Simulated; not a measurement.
All-electron atom: Fr35+ in [Kr] 4d10 4f6. Method: Dirac Kohn-Sham, PBE, spin-unpolarised, spherical densities, point nucleus; open shells are shared between the two j in proportion to 2j + 1; computed with a radial shooting solver on a logarithmic mesh with Libxc functionals.

Unscreened Slater integrals over Kohn-Sham orbitals (cm^-1). Large and small components are both included.

integral          value
F0(4f7/2,4f7/2)  575270
F2(4f7/2,4f7/2)  305130
F4(4f7/2,4f7/2)  199210
F6(4f7/2,4f7/2)  145790
F0(4f7/2,4f5/2)  578330
F2(4f7/2,4f5/2)  306260
F4(4f7/2,4f5/2)  199840
G2(4f7/2,4f5/2)  303540
G4(4f7/2,4f5/2)  198140
G6(4f7/2,4f5/2)  144990
F0(4f7/2,4d5/2)  551740
F2(4f7/2,4d5/2)  275540
F4(4f7/2,4d5/2)  179050
G1(4f7/2,4d5/2)  287410
G3(4f7/2,4d5/2)  196670
G5(4f7/2,4d5/2)  144010
F0(4f7/2,4d3/2)  558790
F2(4f7/2,4d3/2)  280310
G3(4f7/2,4d3/2)  201690
G5(4f7/2,4d3/2)  147270
F0(4f5/2,4f5/2)  581470
F2(4f5/2,4f5/2)  307490
F4(4f5/2,4f5/2)  200540
F0(4f5/2,4d5/2)  554370
F2(4f5/2,4d5/2)  275550
F4(4f5/2,4d5/2)  178630
G1(4f5/2,4d5/2)  284800
G3(4f5/2,4d5/2)  194960
G5(4f5/2,4d5/2)  142770
F0(4f5/2,4d3/2)  561540
F2(4f5/2,4d3/2)  280470
G1(4f5/2,4d3/2)  296920
G3(4f5/2,4d3/2)  201950
F0(4d5/2,4d5/2)  539500
F2(4d5/2,4d5/2)  275220
F4(4d5/2,4d5/2)  186810
F0(4d5/2,4d3/2)  545760
F2(4d5/2,4d3/2)  277710
G2(4d5/2,4d3/2)  275890
G4(4d5/2,4d3/2)  187330
F0(4d3/2,4d3/2)  552350
F2(4d3/2,4d3/2)  280750

Cost: the calculation behind this took 0.12 s on one thread (processor not recorded).
